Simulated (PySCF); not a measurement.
O2Zr, triplet, geometry from GFN2-xTB (such geometries of metal compounds can be far from the true shape) (an excited spin state: the molecule's ground state is a singlet) (core potentials on Zr).

PySCF was given this input:
```python
from pyscf import gto, scf, dft, solvent

mol = gto.M(
    atom='''
Zr    0.128595   -0.120698    0.130868
O     0.937178    0.526355   -1.356815
O    -1.580151    0.077137    0.702474
''',
    basis='def2-svpd',
    ecp={'Zr': 'def2-svpd'},
    charge=0,
    spin=2,
    verbose=4,
)

mf = dft.UKS(mol)
mf.xc = 'b3lyp'
mf = mf.PCM()
mf.with_solvent.method = 'IEF-PCM'
mf.with_solvent.eps = 35.688
mf.with_solvent.vdw_scale = 1.1
mf.kernel()
```

### Question
What does this run give for the Mulliken (on the basis functions themselves) charges in atom order, total energy, dipole moment, <S^2>, HOMO energy?

### Answer

Mulliken (on the basis functions themselves) charges in atom order: Zr1 1.32, O2 -0.66, O3 -0.66
total energy: -197.4004 Eh
dipole moment: 6.01 D
<S^2>: 2.019
HOMO energy: -4.19 eV

These values belong to the triplet on which the SCF converged, not to the singlet ground state. The HOMO is a spin-up level, and an empty spin-down level lies below it.
